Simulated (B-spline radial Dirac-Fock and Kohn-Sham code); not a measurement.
**Ionisation of each subshell: Ds⁸²⁺**

System: Ds⁸²⁺, configuration 1s2 2s2 2p6 3s2 3p6 3d10 (predicted ground configuration); nuclear rms radius 6.0522 fm (A = 282).

Model: multi-electron Dirac-Fock with separately optimised hole states, Breit and Lamb-shift corrections added in first order. Program: a B-spline atomic structure program. Correlation energy is missing from these numbers. Energies are counted from the vacuum level.

All terms are in eV, carry their sign (relaxation lowers the binding energy) and add up to the binding energy; ⟨r⟩ is the mean radius of the orbital in the initial state.

| subshell | −ε (Koopmans) | relaxation | Breit | self-energy | vacuum polarisation | binding energy | ⟨r⟩ (bohr) |
| --- | --- | --- | --- | --- | --- | --- | --- |
| K | 189604.2 | -69.91 | -910.34 | -748.22 | 252.66 | 188128.4 | 0.010 |
| L1 | 43311.3 | -23.67 | -127.95 | -142.62 | 48.35 | 43065.5 | 0.042 |
| L2 | 42298.5 | -30.24 | -213.58 | -30.32 | 11.49 | 42035.8 | 0.032 |
| L3 | 32442.2 | -20.73 | -93.93 | -13.58 | -1.05 | 32312.9 | 0.045 |
| M1 | 15815.8 | -3.82 | -30.89 | -34.66 | 12.20 | 15758.7 | 0.108 |
| M2 | 15357.3 | -4.94 | -49.92 | -8.71 | 3.33 | 15297.0 | 0.100 |
| M3 | 12856.5 | -2.96 | -21.25 | -4.63 | -0.27 | 12827.4 | 0.121 |
| M4 | 12188.1 | -4.55 | -21.13 | 1.02 | -0.31 | 12163.1 | 0.103 |
| M5 | 11743.1 | -3.76 | -14.59 | 0.03 | -0.27 | 11724.5 | 0.109 |

For the deepest level, K (1s), the Breit terms make up -0.484 % of the binding energy, QED -0.263 % and orbital relaxation -0.037 %.

Spin-orbit splittings: 2p 9722.9 eV, 3p 2469.7 eV, 3d 438.6 eV.

Going to the tabulated ground configuration of the next ion removes an electron from M5 (3d5/2), computed at 11724.5 eV. NIST lists 11730 ± 170 eV as the ionisation energy of this species (theoretical), +5.48 eV from the computed value, within the stated uncertainty.
